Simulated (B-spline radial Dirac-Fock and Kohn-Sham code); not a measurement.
**Magnetic form factor of the 4d shell of Bk⁶⁰⁺**

System: berkelium as Bk⁶⁰⁺, 1s2 2s2 2p6 3s2 3p6 3d10 4s2 4p6 4d1.

Model: relativistic Hartree-Fock (Dirac-Fock) wave functions, averaged over the configuration. Program: a radial B-spline solver. ⟨j_K⟩ is the integral of the 4d radial density with the spherical Bessel function j_K(4πsr), s = sin θ/λ.

| s (Å⁻¹) | ⟨j0⟩ | ⟨j2⟩ | ⟨j4⟩ |
| --- | --- | --- | --- |
| 0 | 1.0000 | 0.0000 | 0.0000 |
| 0.05 | 0.9983 | 0.0007 | 0.0000 |
| 0.1 | 0.9933 | 0.0027 | 0.0000 |
| 0.15 | 0.9851 | 0.0060 | 0.0000 |
| 0.2 | 0.9736 | 0.0105 | 0.0000 |
| 0.25 | 0.9590 | 0.0163 | 0.0001 |
| 0.3 | 0.9414 | 0.0232 | 0.0002 |
| 0.35 | 0.9210 | 0.0311 | 0.0004 |
| 0.4 | 0.8979 | 0.0400 | 0.0006 |
| 0.45 | 0.8724 | 0.0497 | 0.0009 |
| 0.5 | 0.8446 | 0.0602 | 0.0014 |
| 0.6 | 0.7831 | 0.0828 | 0.0028 |
| 0.7 | 0.7155 | 0.1068 | 0.0050 |
| 0.8 | 0.6437 | 0.1311 | 0.0081 |
| 0.9 | 0.5697 | 0.1546 | 0.0123 |
| 1 | 0.4957 | 0.1764 | 0.0176 |
| 1.1 | 0.4233 | 0.1956 | 0.0240 |
| 1.2 | 0.3542 | 0.2115 | 0.0315 |
| 1.4 | 0.2309 | 0.2318 | 0.0492 |
| 1.6 | 0.1330 | 0.2355 | 0.0690 |

Radial moments of the shell: ⟨r²⟩ = 0.09065, ⟨r⁴⟩ = 0.01194, ⟨r⁶⟩ = 0.002043 in powers of bohr.

Values without a named source are computed, but for edge energies of neutral atoms, which are taken from tables.
